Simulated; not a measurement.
Results of a calculation; reference values are marked as such.
The bromine ion Br+, configuration [Ar] 3d10 4s1.75 4p4 4d0.25 (fractional occupations, a model configuration). Code: a radial shooting solver on a logarithmic mesh with Libxc functionals. Model: scalar-relativistic Kohn-Sham, LDA (Slater exchange, Perdew-Wang correlation), spin-unpolarised, spherical densities, point nucleus.

Normalised radial functions P(r) = r R(r), r in bohr:

r,3p,3d,4p
0.004131,0.0090,0.0001,0.0027
0.005599,0.0156,0.0001,0.0047
0.007527,0.0266,0.0003,0.0080
0.0102,0.0458,0.0007,0.0137
0.01383,0.0776,0.0017,0.0232
0.01874,0.1290,0.0039,0.0385
0.02519,0.2056,0.0087,0.0614
0.03414,0.3190,0.0194,0.0952
0.04627,0.4677,0.0422,0.1394
0.06221,0.6286,0.0863,0.1867
0.08431,0.7581,0.1708,0.2236
0.1143,0.7565,0.3160,0.2192
0.1549,0.5107,0.5372,0.1392
0.2082,-0.0114,0.8141,-0.0237
0.2822,-0.7194,1.1004,-0.2324
0.3824,-1.2936,1.2789,-0.3660
0.5142,-1.4310,1.2549,-0.3019
0.6968,-1.1138,1.0213,-0.0085
0.9444,-0.6084,0.6726,0.3975
1.28,-0.2223,0.3445,0.7129
1.721,-0.0520,0.1329,0.7844
2.332,-0.0063,0.0335,0.6147
3.161,-0.0003,0.0050,0.3423
4.249,0.0000,0.0004,0.1324
5.759,0.0000,0.0000,0.0307
7.805,0.0000,0.0000,0.0038
10.58,0.0000,0.0000,0.0002
14.22,0.0000,0.0000,0.0000
19.27,0.0000,0.0000,0.0000

3p: eigenvalue -186.06 eV, 1 radial node at r = 0.207 bohr, <r> = 0.565 bohr, 90 % of the charge inside 0.863 bohr. 3d: eigenvalue -79.821 eV, 0 radial nodes, <r> = 0.590 bohr, 90 % of the charge inside 0.973 bohr. 4p: eigenvalue -18.630 eV, 2 radial nodes at r = 0.201, 0.702 bohr, <r> = 1.94 bohr, 90 % of the charge inside 2.93 bohr.

Cost: the calculation behind this took 0.09 s of wall time on one thread (processor not recorded).
